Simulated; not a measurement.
The thorium ion Th3+, 87 electrons, occupied as [Rn] 5f1. Method: scalar-relativistic Kohn-Sham, r2SCAN, spin-polarised, spherical densities, finite nucleus; open shells are filled with parallel spins first (spin-orbit coupling, left out, can overturn this in heavy ions); meta-GGA in the generalised Kohn-Sham scheme; Fermi nuclear charge, rms radius 5.7848 fm; computed with a radial shooting solver on a logarithmic mesh with Libxc functionals.

Radial electron density D(r) = 4 pi r^2 rho(r):

r (bohr)   D(r) (e/bohr)    spin D(r)
0.0008626          16.11  -0.00000446
0.001004           19.77  -0.00000546
0.00116            23.90  -0.00000658
0.001339           28.76  -0.00000789
0.001559           34.76  -0.00000950
0.001801           41.34   -0.0000113
0.002096           49.27   -0.0000134
0.002421           57.69   -0.0000157
0.002796           66.94   -0.0000183
0.003255           77.40   -0.0000213
0.003759           87.70   -0.0000245
0.004377           98.56   -0.0000284
0.005054           108.3   -0.0000327
0.005837           116.8   -0.0000380
0.006795           123.8   -0.0000454
0.007848           127.9   -0.0000552
0.009136           129.1   -0.0000704
0.01055            127.4   -0.0000918
0.01219            123.4    -0.000123
0.01419            118.2    -0.000171
0.01638            114.4    -0.000236
0.01907            114.1    -0.000327
0.02203            119.3    -0.000440
0.02544            130.2    -0.000579
0.02961            146.4    -0.000759
0.0342             162.2    -0.000964
0.03982            173.7     -0.00122
0.04598            175.1     -0.00151
0.0531             166.5     -0.00178
0.06182            151.5     -0.00181
0.0714             140.4     -0.00102
0.08245            139.8      0.00171
0.09599            151.5      0.00868
0.1109             164.9       0.0214
0.1291             166.9       0.0433
0.149              150.4       0.0715
0.1721             123.8        0.103
0.2004             103.3        0.133
0.2314             102.6        0.149
0.2694             114.6        0.140
0.3111             119.6        0.107
0.3593             106.7       0.0569
0.4183             79.40      0.00843
0.4831             55.36     -0.00460
0.5624             41.67       0.0463
0.6495             37.36        0.171
0.7501             34.14        0.350
0.8733             27.75        0.539
1.009              20.38        0.674
1.174              14.28        0.731
1.356              10.93        0.694
1.566              8.869        0.587
1.823              6.787        0.438
2.105              4.616        0.294
2.451              2.540        0.170
2.831              1.170       0.0901
3.269             0.4304       0.0432
3.806             0.1154       0.0174
4.395            0.02581      0.00616
5.117           0.004125      0.00162
5.909          0.0005912     0.000351

D(r) has 4 maxima, at r = 0.00899, 0.0435, 0.122, 0.304 bohr, and minima at 0.0179, 0.0773, 0.215 bohr, inside which lie 1.85, 10.89, 30.01 electrons.

The run behind this took 0.35 s on one thread (processor not recorded).
